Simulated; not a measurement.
Reactions of `CC([SiH3])[SiH2]F`.

Isolated molecules relaxed with PBE0-D4/def2-TZVP; ΔE leaves out vibrations. CBS: MP2 limit from def2 TZ/QZ plus the TZ coupled-cluster correction, frozen cores. This one scheme is used for every species. Functionals use def2-TZVPP. B3LYP here is the variant with VWN-RPA as its local correlation; programs differ in this. Triplets are unrestricted, without spin–orbit coupling. One conformer a species, not always the lowest.

| reaction | PBE-D4 (kJ/mol) | B3LYP-D4 (kJ/mol) | ωB97M-V (kJ/mol) |
| --- | --- | --- | --- |
| `CC([SiH3])[SiH2]F` + `BNCC` → `BN([SiH3])CC` + `CC[SiH2]F` | -25 | -35 | -33 |
| `CC([SiH3])[SiH2]F` → `CC(F)([SiH3])[SiH3]` | 225 | 235 | 240 |
| `CC([SiH3])[SiH2]F` + `N[SiH](O)S` → `N[SiH](O)S[SiH3]` + `CC[SiH2]F` | -65 | -65 | -63 |
| `CC([SiH3])[SiH2]F` + `C[SiH2]C=O` → `O=C[SiH2][SiH2]F` + `CC(C)[SiH3]` | 53 | 60 | 69 |
| `CC([SiH3])[SiH2]F` → `F[SiH2]C[SiH3]` + `[CH2]` (triplet) | 429 | 413 | 424 |
| `CC([SiH3])[SiH2]F` + `CC[SiH2]S` → `CCC[SiH2]S` + `F[SiH2]C[SiH3]` | -14 | -16 | -16 |
| `CC([SiH3])[SiH2]F` + H₂ → `F[SiH2]C[SiH3]` + CH₄ | -79 | -85 | -83 |
| `CC([SiH3])[SiH2]F` + `[NH2][AlH2]` → `[AlH2][NH][SiH3]` + `CC[SiH2]F` | -44 | -54 | -51 |
| `CC([SiH3])[SiH2]F` + `BN[SiH3]` → `[SiH3]BN[SiH3]` + `CC[SiH2]F` | 9 | 16 | 23 |
| `CC([SiH3])[SiH2]F` + `CO[SiH](O)F` → `O[SiH](F)O[SiH2]F` + `CC(C)[SiH3]` | -157 | -170 | -169 |

(1) Give the CCSD(T)/CBS values in the same order. (Best estimate.)

Largest T1 diagnostic: 0.015, for `O=C[SiH2][SiH2]F`.

## Answers

(1) The calculation gave: -35, 248, -64, 63, 422, -17, -82, -52, 21, -176 kJ/mol.

Wall times of runs on species here (2 to 15 atoms): PBE-D4/def2-TZVPP single point (22 runs), 0.1 to 6 s each on 2 to 4 threads, plus one NVIDIA H100 GPU for one of the runs; PBE0-D4/def2-TZVP vibrational analysis (16 runs), 0.15 s to 7.2 min each on 2 to 4 threads, plus one NVIDIA H100 GPU for one of the runs. They ran on various AMD EPYC, Arm Neoverse and Intel Xeon processors (where recorded). Some hosts and some GPUs were shared with other jobs. The program was a development build.
